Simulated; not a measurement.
A set of 12 reactions (group exchange), with CCSD(T)/CBS values in kJ/mol:

```csv
reaction,ΔE
`NB[SeH]` + `N#COCO` → `OCOB[SeH]` + `N#CN`,-39.1
`[SiH3][O][ZnH]` + `NC[SiH3]` → `N[CH]([SiH3])[ZnH]` + `O[SiH3]`,106.7
`[SiH3]S[CH2][GeH3]` + `C#C[SiH](F)F` → `F[SiH](F)C#C[SiH3]` + `S[CH2][GeH3]`,21.2
`N[SiH2][AlH][SeH]` + `OCF` → `N[SiH2]C(O)F` + `[AlH2][SeH]`,12.1
`[F][GeH]([Cl])[I]` + `[GeH3][Br]` → `[F][GeH]([Cl])[GeH3]` + `BrI`,162.3
`B[SiH](F)[SiH2]N` + `OCC#CF` → `BCC#CF` + `N[SiH2][SiH](O)F`,-227.9
`B[SiH](F)CC` + `CC(C)CO` → `CC[SiH](C)F` + `BC(C)CO`,-73.2
`BC[NH][GeH3]` + `CBS` → `BCBS` + `C[NH][GeH3]`,-22.9
`N[SiH](F)C[SiH3]` + `[Cl][GaH2]` → `[SiH3][CH2][GaH][Cl]` + `N[SiH2]F`,1.5
`[CH3][GeH]([CH3])[SiH3]` + `CSP` → `[CH3][GeH]([SiH3])[PH2]` + `CSC`,11.1
`C[S][Al]([OH])[SiH3]` + `F[SiH](F)F` → `F[Si](F)(F)[SiH3]` + `C[S][AlH][OH]`,20.3
`[NH2][Al]([NH2])[F]` + `N=C(O)Br` → `[NH2][Al]([NH2])[Br]` + `N=C(O)F`,-10.4
```

Program: an electronic-structure code. Geometries: PBE0-D4/def2-TZVP. ΔE: electronic, gas phase. CCSD(T)/CBS adds triple-zeta CCSD(T) − MP2 to the extrapolated MP2 energy (def2 sets, frozen cores). This one scheme is used for every species. Functionals use def2-TZVPP. B3LYP here is the variant with VWN-RPA as its local correlation; programs differ in this. def2 core potentials past Kr. For Br, Ga, Ge, I, Se outer-core shells are correlated without core-valence functions, which leaves a few kJ/mol of doubt a bond. Scalar relativity is left out up to krypton. Each species was taken in one conformer, which may not be the lowest. Close contacts that the SMILES don't draw, and that count in the energies: O···B 1.76 Å in `BC(C)CO`.

(1) Give the mean, mean absolute and largest difference (level minus CCSD(T)/CBS, kJ/mol) for: r2SCAN-D4, B3LYP-D4, ωB97X-V, B2PLYP, PBE, r2SCAN, PBE0, HF/def2-TZVPP, MP2/def2-TZVPP, SCS-MP2/def2-TZVPP, CCSD/def2-TZVPP, CCSD(T)/def2-TZVPP, SCS-MP2/def2-QZVPP, MP2/CBS(def2). (Best estimate.)

The largest T1 diagnostic in the set is 0.016, for `[SiH3][O][ZnH]` (customary mark 0.02).

CCSD(T)/CBS is a level of theory with its own doubt, and the functionals carry their triple-zeta basis error, so these figures describe this set and don't rank the functionals.

Results:

(1) Computed: 
```csv
level,mean,mean absolute,largest
r2SCAN-D4,0.5,5.6,-12.0
B3LYP-D4,-0.1,3.8,7.9
ωB97X-V,0.0,4.6,-13.9
B2PLYP,0.4,2.4,-5.1
PBE,0.7,9.1,23.3
r2SCAN,0.5,5.6,-12.0
PBE0,0.8,6.8,-16.1
HF/def2-TZVPP,3.2,13.1,-34.6
MP2/def2-TZVPP,0.4,5.3,25.4
SCS-MP2/def2-TZVPP,0.9,4.2,17.9
CCSD/def2-TZVPP,1.1,3.7,10.9
CCSD(T)/def2-TZVPP,0.9,2.6,9.9
SCS-MP2/def2-QZVPP,0.6,3.9,11.9
MP2/CBS(def2),-0.5,5.0,15.5
```

Wall-clock times of runs on species here (2 to 15 atoms): PBE0-D4/def2-TZVPP single point (48 runs), 0.5 to 9.6 s each on 2 to 4 threads, plus one NVIDIA H100 GPU for one of the runs; wB97X-V/def2-TZVPP single point (48 runs), 1.5 to 25 s each on 2 to 4 threads, plus one NVIDIA H100 GPU for one of the runs; MP2/def2-QZVPP single point (42 runs), 4.3 to 55 s each on 2 to 4 threads, plus one NVIDIA H100 GPU for one of the runs; CCSD(T)/def2-TZVPP single point (46 runs), 1.4 s to 6.7 min each on 2 to 4 threads, plus one NVIDIA H100 GPU for 2 of the runs. They ran on various AMD EPYC, Arm Neoverse and Intel Xeon processors (where recorded). Some hosts and some GPUs were shared, and the program was a development build.
